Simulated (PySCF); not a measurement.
Cl₄Te, charge +2, singlet, geometry from GFN2-xTB of the parent state (a state made from the parent by changing its charge) (all electrons, no relativity); PySCF with HF/STO-3G.

The PySCF input:
```python
from pyscf import gto, scf

mol = gto.M(
    atom='''
Te   -0.00572274    0.01236630    0.26693104
Cl    1.11337271   -1.43495632   -1.08899499
Cl    1.85279584    1.50725672    0.73992591
Cl   -1.06293622    1.32596783   -1.26356022
Cl   -1.88572747   -1.43609457    0.79613434
''',
    basis='sto-3g',
    charge=2,
    verbose=4,
)

mf = scf.RHF(mol)
mf.kernel()
```

Question: Write the output that PySCF gives for this input, abridged.

Answer: 
```
PySCF version 2.14.0

[INPUT] verbose = 4
[INPUT] num. atoms = 5
[INPUT] num. electrons = 118
[INPUT] charge = 2
[INPUT] spin (= nelec alpha-beta = 2S) = 0
[INPUT] symmetry False subgroup None
[INPUT] Mole.unit = angstrom
[INPUT] Symbol           X                Y                Z      unit          X                Y                Z       unit  Magmom
[INPUT]  1 Te    -0.005722740000   0.012366300000   0.266931040000 AA   -0.010814411282   0.023368920174   0.504426559745 Bohr   0.0
[INPUT]  2 Cl     1.113372710000  -1.434956320000  -1.088994990000 AA    2.103969496465  -2.711674445514  -2.057902282123 Bohr   0.0
[INPUT]  3 Cl     1.852795840000   1.507256720000   0.739925910000 AA    3.501276702333   2.848302400210   1.398257322370 Bohr   0.0
[INPUT]  4 Cl    -1.062936220000   1.325967830000  -1.263560220000 AA   -2.008658343680   2.505716048684  -2.387782757695 Bohr   0.0
[INPUT]  5 Cl    -1.885727470000  -1.436094570000   0.796134340000 AA   -3.563508463869  -2.713825426275   1.504475860961 Bohr   0.0

nuclear repulsion = 1043.89186613309
number of shells = 31
number of NR pGTOs = 189
number of NR cGTOs = 63
basis = sto-3g
ecp = {}

******** <class 'pyscf.scf.hf.RHF'> ********
method = RHF
initial guess = minao
damping factor = 0
level_shift factor = 0
DIIS = <class 'pyscf.scf.diis.CDIIS'>
diis_start_cycle = 1
diis_space = 8
diis_damp = 0
SCF conv_tol = 1e-09
SCF conv_tol_grad = None
SCF max_cycles = 50
direct_scf = True
direct_scf_tol = 1e-13
Set gradient conv threshold to 3.16228e-05
Initial guess from minao.
init E= -8344.28448174529
  HOMO = -0.682512970953067  LUMO = -0.514493077822812  gap/eV = 4.57205
cycle= 1 E= -8364.50355662614  delta_E= -20.2  |g|= 0.414  |ddm|= 3.56
  HOMO = -0.855085534035951  LUMO = -0.560641494980909  gap/eV = 8.01223
cycle= 2 E= -8364.60743345943  delta_E= -0.104  |g|= 0.135  |ddm|=  1.4
  HOMO = -0.853086158497985  LUMO = -0.509112086932339  gap/eV = 9.36001
cycle= 3 E= -8364.61997598575  delta_E= -0.0125  |g|= 0.0334  |ddm|= 0.364
  HOMO = -0.85384991937021  LUMO = -0.503588509417491  gap/eV = 9.53110
cycle= 4 E= -8364.62190303171  delta_E= -0.00193  |g|= 0.00993  |ddm|= 0.191
  HOMO = -0.854461621859922  LUMO = -0.502081974790951  gap/eV = 9.58874
cycle= 5 E= -8364.62211733458  delta_E= -0.000214  |g|= 0.00282  |ddm|= 0.075
  HOMO = -0.854640683710837  LUMO = -0.502306634098758  gap/eV = 9.58750
cycle= 6 E= -8364.62213883199  delta_E= -2.15e-05  |g|= 0.00128  |ddm|= 0.0225
  HOMO = -0.854713283648919  LUMO = -0.502324392489859  gap/eV = 9.58899
cycle= 7 E= -8364.62214435679  delta_E= -5.52e-06  |g|= 0.000467  |ddm|= 0.0138
  HOMO = -0.854593202363139  LUMO = -0.502384715441928  gap/eV = 9.58408
cycle= 8 E= -8364.62214514908  delta_E= -7.92e-07  |g|= 0.000116  |ddm|= 0.00598
  HOMO = -0.854586222994811  LUMO = -0.502375146585252  gap/eV = 9.58415
cycle= 9 E= -8364.62214518483  delta_E= -3.58e-08  |g|= 3.79e-05  |ddm|= 0.00116
  HOMO = -0.854573786196827  LUMO = -0.502378814344012  gap/eV = 9.58371
cycle= 10 E= -8364.62214518821  delta_E= -3.37e-09  |g|= 7.48e-06  |ddm|= 0.000334
  HOMO = -0.854573551448359  LUMO = -0.502377812530813  gap/eV = 9.58373
cycle= 11 E= -8364.6221451883  delta_E= -9.09e-11  |g|= 1.33e-06  |ddm|= 6.8e-05
  HOMO = -0.854573565135978  LUMO = -0.502377760014961  gap/eV = 9.58374
Extra cycle  E= -8364.62214518836  delta_E= -5.82e-11  |g|= 5.67e-07  |ddm|= 5.12e-06
converged SCF energy = -8364.62214518836
```
